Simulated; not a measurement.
Values are calculated unless marked as measured or tabulated.
All-electron atom: Cm93+ in [He] 2s1 (the NIST ground configuration). Code: a radial shooting solver on a logarithmic mesh with Libxc functionals. Model: Dirac Kohn-Sham, LDA (Slater exchange, Perdew-Wang correlation), spin-unpolarised, spherical densities, point nucleus.

Normalised radial functions P(r) = r R(r) (large component), r in bohr:

```
   r/bohr * 2s1/2, o 2p1/2, + 2p3/2 (the largest magnitude, 4.54, reaches the edge; | marks zero, & curves that meet)
0.0007532                             +o     *
0.0009127                             +o      *
 0.001097                             + o      *
 0.001319                             + o       *
 0.001585                             + o       *
 0.001905                             |+ o       *
 0.002309                             |+ o         *
 0.002775                             |+  o        *
 0.003336                             |+   o        *
 0.004009                             | +   o        *
 0.004819                             |  +   o       *
 0.005839                             |  +    o      *
 0.007019                             |    +    o   *
 0.008437                             |     +     &
  0.01014                             |       + *   o
  0.01229                             |     *   +      o
  0.01477                             |*           +     o
  0.01775                         *   |               +     o
  0.02134                  *          |                  +    o
  0.02565            *                |                     +   o
  0.03108       *                     |                       +  o
  0.03736   *                         |                        +o
  0.04491  *                          |                       o+
  0.05398    *                        |                    o +
  0.06489        *                    |               o   +
  0.07862              *              |          o   +
   0.0945                   *         |      o  +
   0.1136                        *    |  o  +
   0.1365                           * |o +
   0.1641                            *|&
```

2s1/2: eigenvalue -36397 eV, 1 radial node at r = 0.0154 bohr, <r> = 0.0508 bohr, 90 % of the charge inside 0.0804 bohr. 2p1/2 (empty): eigenvalue -36096 eV, 0 radial nodes, <r> = 0.0405 bohr, 90 % of the charge inside 0.0687 bohr. 2p3/2 (empty): eigenvalue -30819 eV, 0 radial nodes, <r> = 0.0505 bohr, 90 % of the charge inside 0.0816 bohr.

The calculation behind this took 0.04 s of wall time on one thread of Arm Neoverse N1. The host was shared with other jobs.
